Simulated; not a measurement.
Task: Charge is removed step by step from the 4p down level of Ru, starting from [Ar] 3d10 4s2 4p(up 3, down 3) 4d7 5s1. Method: scalar-relativistic Kohn-Sham, BLYP, spin-polarised, spherical densities, finite nucleus; open shells are filled with parallel spins first (spin-orbit coupling, left out, can overturn this in heavy ions); Fermi nuclear charge, rms radius 4.4809 fm; computed with a radial shooting solver on a logarithmic mesh with Libxc functionals. At the starting occupation the eigenvalue is -45.026 eV. Estimate the energy to remove one whole electron from this level, the eigenvalue at the end, and how far E(n) bends from a straight line.

Result: Delta-SCF 50.602 eV; final eigenvalue -56.674 eV; the deviation from the straight line is -1.460 eV at 0.5 electron removed, the largest on the grid computed. Slater's transition state (half an electron removed) gives 50.519 eV. Integrating minus the eigenvalue over the occupation (Janak's theorem) gives 50.629 eV. In this scalar-relativistic scheme the density is built from large components alone, so the theorem holds only approximately. The mean slope of the eigenvalue, de/dn, is 11.6 eV per electron.

Timing: 11 timed runs behind this needed 0.18 to 0.26 s of wall time each (median 0.2 s), on one thread (processor not recorded).
